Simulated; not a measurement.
The numbers below are computed, except where a source is named.
Question: These are the eigenvalues of the occupied orbitals of an atom or ion with whole-number occupations (hartree). Level of theory: scalar-relativistic Kohn-Sham, SCAN, spin-polarised, spherical densities, finite nucleus; meta-GGA in the generalised Kohn-Sham scheme; Fermi nuclear charge, rms radius of each element as measured or else 0.836 A^(1/3) + 0.57 fm (a radial shooting solver on a logarithmic mesh with Libxc functionals).

1s down: -4153.829
1s up: -4153.829
2s up: -775.3341
2s down: -775.3337
2p up: -646.8582
2p down: -646.8580
3s up: -196.1111
3s down: -196.1054
3p up: -160.1845
3p down: -160.1782
3d up: -128.3153
3d down: -128.3099
4s up: -50.41829
4s down: -50.41345
4p up: -38.62994
4p down: -38.62532
4d up: -26.50416
4d down: -26.49856
4f up: -13.63345
4f down: -13.62477
5s up: -11.66545
5s down: -11.65213
5p up: -8.06246
5p down: -8.04163
5d up: -4.18529
5d down: -4.14849
6s up: -2.40910
6s down: -2.38753
6p up: -1.53551
6p down: -1.51429
5f up: -0.78708
7f up: -0.15205

Which element is it, and in what charge state? The configuration may be excited. Open shells, if any, are filled with parallel spins first.

Answer: Z = 91, protactinium, charge +2: Pa2+ in [Rn] 5f2 7f1. The list shows which subshells hold electrons but not how many an open one holds; the 1s level, -4153.8 hartree, gives Z - s = 91.1 by -(Z - s)^2/2, which with screening and relativity narrows Z to a few neighbours, and the depths of the outer levels then fix element, charge and occupations together.

Run time: the run behind this took 0.28 s (wall time) on one thread (processor not recorded).
